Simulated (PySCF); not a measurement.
An unknown gives this computed stick spectrum. Method used: TDDFT B3LYP/def2-SVPD, vertical, gas phase, core orbitals frozen in the response (PySCF). Geometries: PBE0-D3(BJ)/def2-SVP, one conformer each.

| state | E (eV) | f |
| --- | --- | --- |
| S1 | 8.40 | 0.033 |
| S2 | 8.47 | 0.015 |
| S3 | 8.57 | 0.0018 |
| S4 | 8.63 | 0.027 |
| S5 | 8.82 | 0.0024 |
| S6 | 8.86 | 0.014 |
| S7 | 8.94 | 0.026 |
| S8 | 9.04 | 0.020 |
| S9 | 9.13 | 0.0030 |
| S10 | 9.15 | 0.012 |

Triplets computed (Tamm–Dancoff): 8.23, 8.33, 8.41, 8.44 eV.

**Question.** Which structure fits? All have the formula C6H8F4.
A. `C(/CF)=C\CCC(F)(F)F`
B. `FC[C@@H]1CC[C@H]1C(F)(F)F`
C. `C/C=C(/CF)CC(F)(F)F`
D. `C/C(=C\CF)CC(F)(F)F`

**Answer.** B. Its S1, at 8.40 eV, is the highest among the candidates; the nearest of the others has S1 at 6.80 eV. S1 is HOMO→LUMO (96%). Löwdin shares by element: HOMO carbon 58% or more (atoms not listed hold the other 42%); LUMO carbon 24% or more, hydrogen 20% or more (atoms not listed hold the other 55%). At the same level the other candidates give, for their lowest levels:
- `FC/C=C/CCC(F)(F)F`: 6.80 eV (f 0.007); 7.13 eV (f 0.237); 7.18 eV (f 0.295); 7.42 eV (f 0.003); 7.75 eV (f 0.002); T1 4.41 eV; HOMO -7.42, LUMO -0.28 eV
- `C/C(=C\CF)CC(F)(F)F`: 6.69 eV (f 0.274); 6.89 eV (f 0.161); 7.33 eV (f 0.010); 7.58 eV (f 0.004); 7.66 eV (f 0.012); T1 4.23 eV; HOMO -7.49, LUMO -0.67 eV
- `C/C=C(/CF)CC(F)(F)F`: 6.77 eV (f 0.149); 6.92 eV (f 0.277); 7.39 eV (f 0.015); 7.60 eV (f 0.004); 7.63 eV (f 0.008); T1 4.24 eV; HOMO -7.48, LUMO -0.60 eV

The values belong to the conformer `[F:1][CH2:2][C@@H:3]1[CH2:4][CH2:5][C@H:6]1[C:7]([F:8])([F:9])[F:10]`: F1–C2–C3–C4 51°, C5–C6–C7–F8 -70°.

Timing: 4 timed runs behind this (TDDFT B3LYP/def2-SVPD; inputs of 18 atoms) took 92 s to 16 min of wall time each, on one thread of Arm Neoverse N1 or Intel Xeon 6975P-C. The hosts were shared with other jobs.
